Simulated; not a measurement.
Gas-phase electronic energies from the program, PBE0-D4/def2-TZVP geometries. CCSD(T)/CBS is the MP2 limit (def2-TZVPP, def2-QZVPP) plus CCSD(T) − MP2 in def2-TZVPP, frozen cores. For Se outer-core shells are correlated without core-valence functions, which leaves a few kJ/mol of doubt a bond. Scalar relativity is left out up to krypton. Each species was taken in one conformer, which may not be the lowest. Close contacts that the SMILES don't draw, and that count in the energies: H···Al 1.98 Å in `[CH3][AlH][SiH2]S[SiH3]`.

Consider the redistribution: `C[SiH2]S[SiH3]` + `[CH3][AlH][C](=N)[SeH]` → `[CH3][AlH][SiH2]S[SiH3]` + `CC(=N)[SeH]`.

| species | SCS-MP2/def2-QZVPP energy (Eh) |
| --- | --- |
| `C[SiH2]S[SiH3]` | -1018.74672 |
| `[CH3][AlH][C](=N)[SeH]` | -2776.72006 |
| `[CH3][AlH][SiH2]S[SiH3]` | -1261.33521 |
| `CC(=N)[SeH]` | -2534.12468 |

Question: Work out ΔE.

Answer: ΔE = (-1261.33521) + (-2534.12468) − (-1018.74672) − (-2776.72006) = 0.00689 Eh = +4.3 kcal/mol. CCSD(T)/CBS gives +2.4 kcal/mol.

Largest T1 diagnostic among the species: 0.012.

The D4 term adds −1.4 kcal/mol with B3LYP and −0.8 kcal/mol with PBE0; it sums over pairs of atoms, weighted by their polarisabilities, and B3LYP, whose exchange is more repulsive, gets the larger term. In def2-TZVPP, CCSD(T) changes the Hartree–Fock value by −4.8 kcal/mol (the triples alone add −0.6 kcal/mol) and MP2 changes it by −3.6 kcal/mol.

B3LYP here is the variant with VWN-RPA as its local correlation; programs differ in this.

Wall times of runs on species here (9 to 14 atoms): PBE0-D4/def2-TZVPP single point (4 runs), 1.2 to 5 s each; MP2/def2-QZVPP single point (4 runs), 7.5 to 33 s each; PBE0-D4/def2-TZVP relaxation (4 runs), 8.5 to 62 s each; CCSD(T)/def2-TZVPP single point (4 runs), 31 s to 14 min each; PBE0-D4/def2-TZVP vibrational analysis (3 runs), 55 s to 3.8 min each. They ran on 4 threads of AMD EPYC 9R45 or Arm Neoverse V2 (where recorded). Some hosts were shared, and the program was a development build.
